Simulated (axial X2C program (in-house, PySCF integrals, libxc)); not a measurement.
Testing model relations on LiAt

A bond curve at the CCSD(T) level, with spin–orbit coupling, was computed with an in-house relativistic program for diatomic molecules (basis At dyall-cv3z [12s14p10d5f1g], Li dyall-cv3z [7s8p2d] (cores contracted in-house)) for the state Ω = 0 (closed shell). Its fit gives Re = 2.5253 Å, ωe = 440.3 cm⁻¹, ωexe = 2.42 cm⁻¹ and αe = 3.548e-03 cm⁻¹; the masses are 209.9871 and 7.0160 u. Two-component means X2C with spin–orbit coupling and atomic mean-field Coulomb and Gaunt terms.

Correlated methods: 8 electrons correlated (number of frozen shells: At 5 s, 4 p, 3 d, 1 f; Li 1 s), 206 virtual spin orbitals or spinors in MP2, 80 natural virtuals in coupled cluster.

**Question.** Find the reduced mass, Be and the force constant.

**Answer.** From the CCSD(T) values: μ = 6.7892 u. Be = 16.8576/(μ Re²) = 0.3894 cm⁻¹. k = 5.8918×10⁻⁷ μ ωe² = 0.775 mdyn/Å.

**Question.** Estimate the centrifugal constant by the Kratzer relation.

**Answer.** D = 4Be³/ωe² = 1.22e-06 cm⁻¹.

**Question.** A Morse curve ties αe to the other constants (Pekeris). How well does that hold?

**Answer.** αe(Morse) = 6Be²/ωe × (√(ωexe/Be) − 1) = 3.084e-03 cm⁻¹; the CCSD(T) curve gives 3.548e-03 cm⁻¹, a ratio of 0.87.

**Question.** Give B0, the J = 1←0 line in GHz and the most populated J at 300 K (kT = 208.5 cm⁻¹).

**Answer.** B0 = Be − αe/2 = 0.3876 cm⁻¹; 2B0 = 23.24 GHz; J(max) ≈ √(kT/2B0) − 1/2 = 15.9, so J = 16.

**Question.** Where do the fundamental and the first overtone lie?

**Answer.** ν(1←0) = ωe − 2ωexe = 435.5 cm⁻¹; ν(2←0) = 2ωe − 6ωexe = 866.1 cm⁻¹.

Occupations by symmetry block were frozen at the best pattern of an incomplete PBE0 search. Coupled cluster ran in a truncated set of natural virtual spinors; the MP2 energy of the rest was added. (T) has no such correction and the atoms are truncated less, which lowers De at CCSD(T) by a hundredth of an eV or more. With the outer-core shells frozen, correlated bond lengths of heavy atoms tend to come out a few hundredths of an ångström too long.

Timing: the run behind this (2 atoms in its input) took 20 s on one thread of Arm Neoverse N1. The host was shared, so the time is rough.
